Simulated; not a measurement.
Values are calculated unless marked as measured or tabulated.
All-electron atom: neutral lawrencium in [Rn] 5f14 7s2 7p1.

Level of theory: scalar-relativistic Kohn-Sham, PBEsol, spin-polarised, spherical densities, point nucleus; open shells are filled with parallel spins first (spin-orbit coupling, left out, can overturn this in heavy ions) (a radial shooting solver on a logarithmic mesh with Libxc functionals).

Energy parts (hartree):
total: -37540.6057
kinetic: 47033.7357
electron-nucleus: -97711.3722
Hartree: 13711.2174
exchange-correlation: -574.1866

Orbitals (lengths in bohr, moments of r in powers of bohr):
orbital  occ.  eigenvalue (hartree)      <r>
1s up       1             -5670.607  0.01138
1s down     1             -5670.607  0.01138
2s up       1             -1109.585  0.04777
2s down     1             -1109.584  0.04777
2p up       3             -875.5956  0.04634
2p down     3             -875.5955  0.04634
3s up       1             -289.8518   0.1238
3s down     1             -289.8518   0.1238
3p up       3             -226.6156   0.1312
3p down     3             -226.6156   0.1312
3d up       5             -181.8723   0.1202
3d down     5             -181.8722   0.1202
4s up       1             -78.54871   0.2654
4s down     1             -78.54864   0.2654
4p up       3             -58.03968   0.2918
4p down     3             -58.03961   0.2918
4d up       5             -40.99004   0.3013
4d down     5             -40.98995   0.3013
4f up       7             -24.07940   0.2898
4f down     7             -24.07933   0.2898
5s up       1             -18.45823   0.5341
5s down     1             -18.45808   0.5342
5p up       3             -11.82341   0.6104
5p down     3             -11.82328   0.6104
5d up       5              -5.89742   0.7021
5d down     5              -5.89724   0.7021
6s up       1              -2.71010    1.170
6s down     1              -2.70943    1.170
6p up       3              -1.18995    1.503
6p down     3              -1.18927    1.502
5f up       7              -0.52527   0.9907
5f down     7              -0.52483   0.9902
7s up       1              -0.24779    3.350
7s down     1              -0.23360    3.287
7p up       1              -0.07781    5.104
7p down     0              -0.05548    5.118

The highest occupied level is 7p up at -2.117 eV. Summed over all electrons, <r^2> = 102.1 bohr^2, which gives a Langevin (diamagnetic) susceptibility term of -80.8 x 10^-6 cm^3/mol. The density falls to 0.001 e/bohr^3 at r = 5.29 bohr. Spin moment in Bohr magnetons: 1. For comparison, the ionisation energy in NIST's Atomic Spectra Database is 4.96 eV (measured). In exact Kohn-Sham theory the highest level is minus the ionisation energy, but local and semilocal functionals leave it too shallow, through self-interaction and a potential that decays too fast; potentials with the right tail come closer.

Cost: the run behind this took 0.4 s on one thread (processor not recorded).
